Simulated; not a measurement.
A nudged elastic band was laid between two geometries of C3H6BN (11 atoms, charge 0, multiplicity 1).

The calculation used RKS B3LYP-D4/6-31G* in the program.

```yaml
movable_images: 9
climbing_image: yes
spring: 5.0 eV/Å²
optimiser: quadratic models (default)
start_path: IDPP
force_threshold: 0.05 eV/Å
iteration_limit: 59
end_points: relaxed
```

Image 0:

```xyz
11
Properties=species:S:1:pos:R:3
B -1.585 0.703 1.233
C -0.302 -0.174 1.063
N 0.763 0.422 0.253
C 1.079 -0.006 -0.849
C 1.478 -0.403 -2.038
H -2.489 0.247 1.872
H -1.679 1.798 0.766
H -0.584 -1.183 0.715
H 0.090 -0.325 2.083
H 1.010 -0.014 -2.936
H 2.283 -1.122 -2.141
```

Image 10:

```xyz
11
Properties=species:S:1:pos:R:3
B -1.588 0.703 1.241
C -0.310 -0.179 1.053
N 0.757 0.423 0.251
C 1.082 -0.001 -0.850
C 1.486 -0.398 -2.037
H -1.670 1.809 0.802
H -2.496 0.238 1.866
H -0.594 -1.184 0.694
H 0.082 -0.343 2.072
H 1.024 -0.010 -2.938
H 2.294 -1.115 -2.135
```

(1) Which bonds break or form, and what moves?

(2) Give the energies along the band, and the barrier.

(3) What is the geometry of the highest image?

(4) What are the harmonic wavenumbers there?

## Answers

(1) No bond is made or broken. The dihedral H7–B1–C2–H9 goes from 117 to -63°. The two ends are copies of one structure, up to a mirror image or an exchange of like atoms.

(2) The forces met the threshold. The highest image is number 4 of 0 to 10, 13.8 kJ/mol above the ends, which have the same energy within 2 meV. A vibrational analysis at the climbing image gives one clearly imaginary mode, 190i cm⁻¹: a first-order saddle point.

```csv
image,path coordinate (Å),energy (kJ/mol),dihedral H7–B1–C2–H9 (°)
0,0.00,0.0,117
1,0.57,0.5,131
2,1.15,3.1,153
3,1.72,10.2,171
4,2.29,13.8,-173
5,2.77,12.6,-159
6,3.25,12.8,-140
7,3.73,11.7,-119
8,4.21,6.8,-98
9,4.68,1.7,-79
10,5.16,0.0,-63
```

(3) 
```xyz
11
Properties=species:S:1:pos:R:3:forces:R:3
B -1.614 0.529 1.011 0.01 0.00 0.00
C -0.464 -0.564 1.052 0.00 0.00 0.00
N 0.724 0.179 0.567 0.00 -0.01 0.00
C 1.119 0.099 -0.591 -0.01 0.00 0.00
C 1.622 0.056 -1.804 0.01 0.00 0.00
H -2.042 1.037 2.004 0.00 0.00 0.00
H -2.025 0.881 -0.055 0.00 0.00 0.00
H -0.690 -1.426 0.408 0.00 0.00 0.00
H -0.234 -0.923 2.059 0.00 0.00 0.00
H 1.273 0.736 -2.574 0.00 0.00 0.00
H 2.397 -0.661 -2.055 0.00 0.00 0.00
```

(4) 190i, 53, 199, 279, 368, 585, 612, 691, 709, 832, 937, 1012, 1039, 1067, 1189, 1246, 1276, 1315, 1475, 1519, 2135, 2626, 2711, 3020, 3115, 3183, 3264 cm⁻¹.

The run took 6.3 min on 1 thread of Intel(R) Xeon(R) 6975P-C (Granite Rapids) (shared host), peak memory 0.19 GiB.
